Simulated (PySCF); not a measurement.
bifluoride (F2H), SMILES F.[F-] (of its parts, which are bonded in the computed structure), charge -1, multiplicity 1.

Geometry: PBE-D3(BJ)/def2-TZVPD.

Calculation: PBE-D3(BJ)/def2-TZVPD in PySCF.

No scaling factor is applied to the harmonic values.

Modes within 1.5 cm⁻¹ of each other (mostly degenerate sets) share a row, with their intensities summed.

| mode | ν (cm⁻¹) | IR (km/mol) | moving atoms (share of kinetic energy) |
|---|---|---|---|
| 1 | 598 | 0.0 | F 100 % |
| 2–3 | 1245 | 118.6 | H 97 % |
| 4 | 1455 | 3258.9 | H 97 % |
